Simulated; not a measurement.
# Nudged elastic band run: CH₄BNSe

Input file:

```yaml
crystal:
  periodic: [false, false, false]
  atoms:
    - { symbol: B, position_ang: [-0.118768, 1.140114, -0.624078] }
    - { symbol: C, position_ang: [-0.022985, -0.300497, -0.087666] }
    - { symbol: "N", position_ang: [0.257176, -1.009636, 0.991443] }
    - { symbol: Se, position_ang: [-0.526697, -0.793568, -1.771481] }
    - { symbol: H, position_ang: [-1.133754, 1.782858, -0.416839] }
    - { symbol: H, position_ang: [0.896145, 1.700606, -1.000927] }
    - { symbol: H, position_ang: [0.216027, -2.034156, 0.991437] }
    - { symbol: H, position_ang: [0.525056, -0.54282, 1.862211] }
basis:
  gaussian: { orbitals: def2-SVP }
hamiltonian:
  xc: pbe
neb:
  order_check: false
  images: 9
  f_tol: 0.05
  max_iterations: 33
  final_atoms:
    - { symbol: B, position_ang: [-0.13151783, 1.10942932, -0.55314508] }
    - { symbol: C, position_ang: [0.10101583, -0.63103, 0.204371] }
    - { symbol: "N", position_ang: [0.23257663, -1.36836538, 1.23103672] }
    - { symbol: Se, position_ang: [-0.33423766, -0.64939094, -1.62102278] }
    - { symbol: H, position_ang: [0.89716044, 1.71921931, -0.76205378] }
    - { symbol: H, position_ang: [-1.14794831, 1.62506717, -0.14183433] }
    - { symbol: H, position_ang: [0.07177166, -2.36272729, 0.9970239] }
    - { symbol: H, position_ang: [0.40337923, 0.5006988, 0.58972435] }
  initial_path:
    images:
      - { positions_ang: [[-0.118768, 1.140114, -0.624078], [-0.022985, -0.300497, -0.087666], [0.257176, -1.009636, 0.991443], [-0.526697, -0.793568, -1.771481], [-1.133754, 1.782858, -0.416839], [0.896145, 1.700606, -1.000927], [0.216027, -2.034156, 0.991437], [0.525056, -0.54282, 1.862211]] }
      - { positions_ang: [[-0.09598953, 1.13127707, -0.55456769], [-0.05876841, -0.32237065, -0.10291463], [0.27120085, -1.02938233, 0.97868924], [-0.62931211, -0.87783751, -1.71730008], [-1.01068575, 1.76519323, -0.58085482], [0.82245064, 1.71512954, -0.69426718], [0.22719518, -2.05613232, 0.99568574], [0.56610914, -0.38297604, 1.61962943]] }
      - { positions_ang: [[-0.07321107, 1.12244013, -0.48505737], [-0.09455183, -0.34424429, -0.11816327], [0.2852257, -1.04912865, 0.96593548], [-0.73192722, -0.96210702, -1.66311916], [-0.88761749, 1.74752845, -0.74487065], [0.74875627, 1.72965309, -0.38760737], [0.23836337, -2.07810864, 0.99993448], [0.60716227, -0.22313208, 1.37704785]] }
      - { positions_ang: [[-0.0504326, 1.1136032, -0.41554706], [-0.13033524, -0.36611794, -0.1334119], [0.29925054, -1.06887498, 0.95318172], [-0.83454233, -1.04637652, -1.60893824], [-0.76454924, 1.72986368, -0.90888647], [0.67506191, 1.74417663, -0.08094755], [0.24953155, -2.10008495, 1.00418322], [0.64821541, -0.06328812, 1.13446628]] }
      - { positions_ang: [[-0.02765413, 1.10476627, -0.34603674], [-0.16611865, -0.38799158, -0.14866054], [0.31327539, -1.08862131, 0.94042795], [-0.93715744, -1.13064603, -1.55475731], [-0.64148099, 1.71219891, -1.07290229], [0.60136755, 1.75870018, 0.22571226], [0.26069973, -2.12206127, 1.00843197], [0.68926854, 0.09655584, 0.8918847]] }
      - { positions_ang: [[-0.00487567, 1.09592933, -0.27652643], [-0.20190206, -0.40986523, -0.16390917], [0.32730024, -1.10836764, 0.92767419], [-1.03977255, -1.21491554, -1.50057639], [-0.51841273, 1.69453413, -1.23691811], [0.52767318, 1.77322372, 0.53237208], [0.27186791, -2.14403759, 1.01268071], [0.73032168, 0.2563998, 0.64930313]] }
      - { positions_ang: [[-0.0302041, 1.09862933, -0.33185016], [-0.14131849, -0.45409818, -0.09025314], [0.30835552, -1.16036718, 0.9883467], [-0.89866557, -1.10181062, -1.52466567], [-0.2352981, 1.69947117, -1.14194525], [0.19254889, 1.74359241, 0.3975308], [0.23184866, -2.18777553, 1.00954935], [0.66493319, 0.3052596, 0.63738737]] }
      - { positions_ang: [[-0.05553253, 1.10132933, -0.38717389], [-0.08073491, -0.49833113, -0.0165971], [0.28941079, -1.21236673, 1.0490192], [-0.7575586, -0.9887057, -1.54875495], [0.04781654, 1.7044082, -1.04697238], [-0.14257541, 1.7139611, 0.26268951], [0.19182941, -2.23151347, 1.00641799], [0.5995447, 0.3541194, 0.62547162]] }
      - { positions_ang: [[-0.08086096, 1.10402932, -0.44249762], [-0.02015133, -0.54256409, 0.05705893], [0.27046607, -1.26436628, 1.10969171], [-0.61645162, -0.87560078, -1.57284422], [0.33093117, 1.70934524, -0.95199951], [-0.47769971, 1.68432979, 0.12784823], [0.15181016, -2.27525141, 1.00328663], [0.53415621, 0.4029792, 0.61355586]] }
      - { positions_ang: [[-0.1061894, 1.10672932, -0.49782135], [0.04043225, -0.58679704, 0.13071497], [0.25152135, -1.31636583, 1.17036421], [-0.47534464, -0.76249586, -1.5969335], [0.61404581, 1.71428227, -0.85702664], [-0.81282401, 1.65469848, -0.00699305], [0.11179091, -2.31898935, 1.00015526], [0.46876772, 0.451839, 0.6016401]] }
      - { positions_ang: [[-0.13151783, 1.10942932, -0.55314508], [0.10101583, -0.63103, 0.204371], [0.23257663, -1.36836538, 1.23103672], [-0.33423766, -0.64939094, -1.62102278], [0.89716044, 1.71921931, -0.76205378], [-1.14794831, 1.62506717, -0.14183433], [0.07177166, -2.36272729, 0.9970239], [0.40337923, 0.5006988, 0.58972435]] }
```

Run as:

```bash
$ dft run input.yaml --threads 2 --pin off --max-ram 3072MiB --backend cpu --events-out ev --progress --plain --runs-dir out
```

Output, in part (warnings, iteration lines, the closing report on the highest movable image, with atoms numbered from 0):

```
NEB end point (image 0): max|allowed force component| = 9.227e-3 eV/Å (the criterion of neb.relax_end_points is 1.000e-2)
NEB end point (image 10): max|allowed force component| = 1.009e-2 eV/Å (the criterion of neb.relax_end_points is 1.000e-2)
NEB iter   1: max|band force component| = 1.996e1 eV/Å  barrier→ = 8.5108 eV  barrier← = 7.0715 eV  Δτ_max = 0.1989 Å  (438 SCF iters)
NEB iter   2: max|band force component| = 4.338e0 eV/Å  barrier→ = 4.2320 eV  barrier← = 2.7928 eV  Δτ_max = 0.2000 Å  (346 SCF iters)
NEB iter   3: max|band force component| = 4.540e0 eV/Å  barrier→ = 3.8212 eV  barrier← = 2.3820 eV  Δτ_max = 0.1017 Å  (322 SCF iters)
NEB iter   4: max|band force component| = 2.128e0 eV/Å  barrier→ = 3.6303 eV  barrier← = 2.1911 eV  Δτ_max = 0.1982 Å  (297 SCF iters)
NEB iter   5: max|band force component| = 1.100e0 eV/Å  barrier→ = 3.3685 eV  barrier← = 1.9293 eV  Δτ_max = 0.2000 Å  (298 SCF iters)
NEB iter   6: max|band force component| = 3.073e0 eV/Å  barrier→ = 3.7751 eV  barrier← = 2.3359 eV  Δτ_max = 0.1001 Å  (305 SCF iters)
NEB iter   7: max|band force component| = 9.428e-1 eV/Å  barrier→ = 3.5676 eV  barrier← = 2.1284 eV  Δτ_max = 0.1966 Å  (289 SCF iters)
NEB iter   8: max|band force component| = 1.992e0 eV/Å  barrier→ = 3.0293 eV  barrier← = 1.5900 eV  Δτ_max = 0.0987 Å  (308 SCF iters)
NEB iter   9: max|band force component| = 1.414e0 eV/Å  barrier→ = 2.9214 eV  barrier← = 1.4822 eV  Δτ_max = 0.1013 Å  (287 SCF iters)
NEB iter  10: max|band force component| = 1.215e0 eV/Å  barrier→ = 2.7963 eV  barrier← = 1.3571 eV  Δτ_max = 0.2000 Å  (298 SCF iters)
NEB iter  11: max|band force component| = 8.380e-1 eV/Å  barrier→ = 2.6905 eV  barrier← = 1.2513 eV  Δτ_max = 0.1930 Å  (301 SCF iters)
NEB iter  12: max|band force component| = 7.806e-1 eV/Å  barrier→ = 2.5570 eV  barrier← = 1.1177 eV  Δτ_max = 0.2000 Å  (288 SCF iters)
NEB iter  13: max|band force component| = 1.310e0 eV/Å  barrier→ = 2.6776 eV  barrier← = 1.2384 eV  Δτ_max = 0.0984 Å  (292 SCF iters)
NEB iter  14: max|band force component| = 7.489e-1 eV/Å  barrier→ = 2.4534 eV  barrier← = 1.0142 eV  Δτ_max = 0.0983 Å  (282 SCF iters)
NEB iter  15: max|band force component| = 9.266e-1 eV/Å  barrier→ = 2.1981 eV  barrier← = 0.7589 eV  Δτ_max = 0.0990 Å  (285 SCF iters)
NEB iter  16: max|band force component| = 6.654e-1 eV/Å  barrier→ = 2.1009 eV  barrier← = 0.6617 eV  Δτ_max = 0.0996 Å  (280 SCF iters)
NEB iter  17: max|band force component| = 2.210e0 eV/Å  barrier→ = 2.1489 eV  barrier← = 0.7097 eV  CI = image 8  Δτ_max = 0.1981 Å  (277 SCF iters)
NEB iter  18: max|band force component| = 8.503e-1 eV/Å  barrier→ = 2.5700 eV  barrier← = 1.1308 eV  CI = image 8  Δτ_max = 0.1212 Å  (286 SCF iters)
NEB iter  19: max|band force component| = 6.154e-1 eV/Å  barrier→ = 2.6319 eV  barrier← = 1.1927 eV  CI = image 8  Δτ_max = 0.1174 Å  (298 SCF iters)
NEB iter  20: max|band force component| = 2.213e-1 eV/Å  barrier→ = 2.6271 eV  barrier← = 1.1879 eV  CI = image 8  Δτ_max = 0.0266 Å  (281 SCF iters)
NEB iter  21: max|band force component| = 1.107e-1 eV/Å  barrier→ = 2.6233 eV  barrier← = 1.1841 eV  CI = image 8  Δτ_max = 0.0171 Å  (268 SCF iters)
NEB iter  22: max|band force component| = 4.726e-2 eV/Å  barrier→ = 2.6229 eV  barrier← = 1.1837 eV  CI = image 8  Δτ_max = 0.0000 Å  (563 SCF iters)
Total energy: -68590.69301558 eV, -2520.6614758810 hartree
Atom 0 at    -0.078243     1.019928    -0.487003 Å, force     0.001422    -0.003618     0.009499 eV/Å
Atom 1 at     0.059473    -0.541671    -0.093971 Å, force    -0.004654     0.040892     0.010885 eV/Å
Atom 2 at     0.568879    -1.142590     0.961645 Å, force     0.018071    -0.003752    -0.008386 eV/Å
Atom 3 at    -0.988189    -0.644135    -1.594627 Å, force     0.007169     0.006563     0.006966 eV/Å
Atom 4 at     0.876488     1.533048    -1.034634 Å, force    -0.000007    -0.005545    -0.013274 eV/Å
Atom 5 at    -0.907143     1.696101     0.099657 Å, force    -0.009695     0.000591    -0.013815 eV/Å
Atom 6 at     0.332598    -2.143167     1.108566 Å, force    -0.008906     0.000948     0.004885 eV/Å
Atom 7 at     0.228337     0.165387     0.984467 Å, force    -0.003399    -0.036079     0.003241 eV/Å
Dipole moment:    -0.065852    -0.380402     0.241313 e Å
```

It converged. The profile has 2 maxima (images 3, 8) with wells between them (image 6): this band takes more than one step, which may be the mechanism or a detour left from its start path. Neighbouring images differ by up to 2.1 eV, so the band resolves the path poorly. A vibrational analysis at the climbing image gives one clearly imaginary mode, 1681i cm⁻¹: a first-order saddle point. The orbitals stay closed-shell, which can raise the energy where a bond breaks towards radicals; this wasn't checked here.

Final band (atoms are numbered from 1 in the order of the input):

```tsv
image	path coordinate (Å)	energy (eV)	N3–H8 (Å)
0	0.00	0.00	1.02
1	0.76	0.21	1.02
2	1.52	0.54	1.02
3	2.28	0.68	1.02
4	3.04	0.54	1.02
5	3.80	0.21	1.02
6	4.56	0.00	1.02
7	5.32	0.52	1.03
8	6.08	2.62	1.35
9	6.68	1.54	1.86
10	7.27	1.44	1.98
```

Run time: 11 min on 2 threads of AMD EPYC 7571, on a shared host, peak memory 0.15 GiB.
